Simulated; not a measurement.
Reaction (formal exchange of groups at a Te–Zn bond): `[CH3][Zn][TeH]` + `C=O` → `O=C[TeH]` + `[CH3][ZnH]`

Calculated with an electronic-structure code (gas phase, PBE0-D4/def2-TZVP geometries, no zero-point term in ΔE). CBS: MP2 limit from def2 TZ/QZ plus the TZ coupled-cluster correction, frozen cores. This one scheme is used for every species. DFT in def2-TZVPP. def2 core potentials past Kr. For Te outer-core shells are correlated without core-valence functions, which leaves a few kJ/mol of doubt a bond. Scalar relativity is left out up to krypton.

`[CH3][Zn][TeH]`:

Cartesian coordinates in Å:
```
C 0.543 -1.258 -0.269
Zn -0.332 0.351 0.380
Te -1.455 2.414 1.216
H -0.193 -2.037 -0.479
H 1.092 -1.044 -1.189
H 1.249 -1.636 0.473
H -0.905 3.209 -0.133
```

`C=O`:

```xyz
4

C     0.003    0.002   -0.003
O    -0.773   -0.585    0.691
H     1.071   -0.288   -0.067
H    -0.302    0.871   -0.621
```

`O=C[TeH]`:

Z-matrix (Å, degrees):
```
C
O 1 1.188
Te 1 2.145 2 123.5
H 1 1.106 2 123.6 3 -180.0
H 3 1.658 1 91.4 2 -180.0
```

`[CH3][ZnH]`:

Cartesian coordinates in Å:
```
C -0.064 -0.318 0.630
Zn 0.111 0.553 -1.097
H -0.872 -1.054 0.618
H 0.859 -0.837 0.903
H -0.284 0.409 1.416
H 0.250 1.246 -2.470
```

| level | ΔE (eV) |
| --- | --- |
| PBE-D4 | 1.07 |
| r2SCAN0-D4 | 1.33 |
| ωB97X-V | 1.33 |
| revPBE | 1.09 |
| BLYP | 1.07 |
| HF/def2-SVP | 1.83 |
| HF/def2-QZVPP | 1.69 |
| MP2/CBS(def2) | 1.45 |

(1) What does CCSD(T)/CBS give? (Estimate.)

Largest T1 diagnostic among the species: 0.016.

Results:

(1) The calculation gave: +1.41 eV. The listed levels differ from it by -0.34, -0.08, -0.08, -0.32, -0.34, 0.42, 0.28, 0.04 eV.

In def2-TZVPP, CCSD(T) changes the Hartree–Fock value by −0.38 eV (the triples alone add −0.08 eV) and MP2 by −0.34 eV. From PBE to PBE0 (25 % exact exchange), in def2-TZVPP and without D4, ΔE moves by +0.21 eV.

Wall-clock times of runs on species here (4 to 7 atoms): CCSD(T)/def2-SVP single point (2 runs), 0.3 to 1.4 s each on 2 threads; PBE-D4/def2-TZVPP single point (4 runs), 0.4 to 1.6 s each on 2 to 4 threads; wB97X-V/def2-TZVPP single point (4 runs), 0.95 to 4.9 s each on 2 to 4 threads; CCSD(T)/def2-QZVPP single point, 7 s on 2 threads; PBE0-D4/def2-TZVP relaxation (4 runs), 3.7 to 11 s each on 2 to 4 threads; PBE0-D4/def2-TZVP vibrational analysis (4 runs), 4 to 60 s each on 2 to 4 threads. The processor was Arm Neoverse V2 (where recorded). Some hosts were shared, and the program was a development build.
